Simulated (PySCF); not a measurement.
C₂H₅FGaN, neutral, multiplicity 1. Atoms are numbered in the order given.

```xyz
10

Ga    -0.8824     0.0317    -0.8742
H     -0.8540    -1.3911    -1.5326
H     -2.1117     0.7284    -0.1944
F      0.2813     1.1747    -1.5909
C      2.0206    -0.6172     2.8556
C      1.0804    -0.4677     1.7490
N      0.3441    -0.3459     0.8739
H      2.0018     0.2890     3.4775
H      3.0338    -0.7650     2.4557
H      1.7372    -1.4865     3.4658
```

Geometry: ωB97X-D3(BJ)/def2-SVP. The structure was generated by enumeration; whether it is a known compound was not checked.

Calculation: PBE0/pcSseg-1 run with PySCF.

GIAO shieldings, no solvent; atoms alike by connectivity are averaged. δ = σ(ref) − σ: ¹H against TMS (σ = 31.56 ppm); ¹⁹F against CFCl3 (σ = 167.2 ppm); ¹³C against TMS (σ = 186.3 ppm); ¹⁵N against NH3 (σ = 267.4 ppm), references at their B3LYP-D3(BJ)/def2-TZVP geometries, non-relativistic.

Computed chemical shifts:
```
nucleus        atoms  count  δ (ppm)
-------  -----------  -----  -------
¹H            H2, H3      2     4.77
¹H       H8, H9, H10      3     2.51
¹⁹F               F4      1   -215.8
¹³C               C6      1    125.0
¹³C               C5      1      4.4
¹⁵N               N7      1    254.5
```
